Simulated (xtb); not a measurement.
The aim was a calculation of B$_{2}$O$_{2}$, charge -1, doublet, geometry from GFN2-xTB (a state made from the parent by changing its charge; the spin is typed, not shown lowest) with GFN2-xTB with ALPB(water) in xtb 6.7.1.

Input for xtb:
```
$ xtb mol.xyz --gfn 2 --chrg -1 --uhf 1 --alpb water --json

# file mol.xyz
4

O    -0.00000000   -0.00000000   -3.83128815
B    -0.00000000   -0.00000000   -1.44287326
B     0.00000000    0.00000000    1.44287326
O     0.00000000    0.00000000    3.83128815
```

The log (banner, timings and long lists left out):

```
   ID    Z sym.   atoms
    1    8 O      1, 4
    2    5 B      2, 3

           -------------------------------------------------
          |                Calculation Setup                |
           -------------------------------------------------

molecular fragmentation (1/2 indicates fragments):
1222
# atoms in fragment 1/2:     1     3
 fragment masses (1/2) :       16.00       37.62
CMA distance (Bohr)    :  10.319
constraining FC (au)   :  0.0500

           -------------------------------------------------
          |                 G F N 2 - x T B                 |
           -------------------------------------------------

      * Solvation model:               ALPB
        Solvent                        water
        Parameter file                 internal GFN2-xTB/ALPB
        Dielectric constant                8.0200E+01
        Reference state                gsolv [1 M gas/solution]
        Free energy shift                  1.0808E-03 Eh       6.7819E-01 kcal/mol
        Temperature                        2.9815E+02 K
        Density                            1.0000E+00 kg/L
        Solvent mass                       1.8000E+01 g/mol
        Interaction kernel             P16
        Born radius scaling (c1)           1.4744E+00
        Born radii integrator          GBOBC
        Born offset                        0.0000E+00 a0       0.0000E+00 AA
        H-bond correction              true
        Ion screening                  false
        Surface tension                    1.0000E-05 Eh       1.5569E+01 dyn/cm
        Grid points                               230 per atom

          ...................................................
          :                      SETUP                      :
          :.................................................:
          :  # basis functions                  16          :
          :  # atomic orbitals                  16          :
          :  # shells                            8          :
          :  # electrons                        19          :
          :  max. iterations                   250          :
          :  Hamiltonian                  GFN2-xTB          :
          :  restarted?                      false          :
          :  GBSA solvation                   true          :
          :  PC potential                    false          :
          :  electronic temp.          300.0000000     K    :
          :  accuracy                    1.0000000          :
[...]
         :: total energy             -10.205981784733 Eh    ::
[...]
        13                         -0.3286396              -8.9427
        14                         -0.3286396              -8.9427
        15                         -0.2953425              -8.0367
        16                         -0.2621505              -7.1335
      -------------------------------------------------------------
                  HL-Gap            0.0123322 Eh            0.3356 eV
             Fermi-level           -0.3547273 Eh           -9.6526 eV

     #   Z          covCN         q      C6AA      α(0)
     1   8 O        0.001    -0.777    31.732     7.420
     2   5 B        0.001     0.277    87.016    19.816
     3   5 B        0.001     0.277    87.016    19.816
     4   8 O        0.001    -0.777    31.732     7.420

 Mol. C6AA /au·bohr⁶  :        853.172676
 Mol. C8AA /au·bohr⁸  :      27154.662395
 Mol. α(0) /au        :         54.471360

Wiberg/Mayer (AO) data.
largest (>0.10) Wiberg bond orders for each atom

 ---------------------------------------------------------------------------
     #   Z sym  total        # sym  WBO       # sym  WBO       # sym  WBO
 ---------------------------------------------------------------------------
     1   8 O    1.656 --     2 B    1.574
     2   5 B    2.202 --     1 O    1.574     3 B    0.546
     3   5 B    2.202 --     4 O    1.574     2 B    0.546
     4   8 O    1.656 --     3 B    1.574
 ---------------------------------------------------------------------------

Topologies differ in total number of bonds
Writing topology from bond orders to xtbtopo.mol

molecular dipole:
                 x           y           z       tot (Debye)
 q only:        0.000       0.000       0.000
   full:        0.000       0.000       0.000       0.000
molecular quadrupole (traceless):
                xx          xy          yy          xz          yz          zz
 q only:       38.685       0.000      38.685       0.000       0.000     -77.370
  q+dip:       36.225       0.000      36.225       0.000       0.000     -72.451
   full:       38.119       0.000      38.119       0.000       0.000     -76.238

           -------------------------------------------------
          | TOTAL ENERGY              -10.205981784733 Eh   |
          | GRADIENT NORM               0.163617631772 Eh/α |
          | HOMO-LUMO GAP               0.335576642672 eV   |
           -------------------------------------------------

normal termination of xtb
```

**Question.** Why isn't this the intended calculation, and what should change?

**Answer.** Coordinates in bohr were typed where the program reads ångström. The run ends without an error, but with the wrong result: -10.20598 Eh against -10.90502 Eh for the correct input (438.7 kcal/mol). Sign: gradient norm 0.164 Eh/bohr in place of 0.005 Eh/bohr. The gap, 0.34 eV in place of 0.00 eV, is a poor guide here: with the correct input it is zero because, at this linear geometry, the odd electron is shared half and half by a degenerate π pair. Mend: convert the coordinates to ångström or declare the unit.
```diff
-O    -0.00000000   -0.00000000   -3.83128815
-B    -0.00000000   -0.00000000   -1.44287326
-B     0.00000000    0.00000000    1.44287326
-O     0.00000000    0.00000000    3.83128815
+O     -0.00000000    -0.00000000    -2.02743038
+B     -0.00000000    -0.00000000    -0.76353565
+B      0.00000000     0.00000000     0.76353565
+O      0.00000000     0.00000000     2.02743038
```
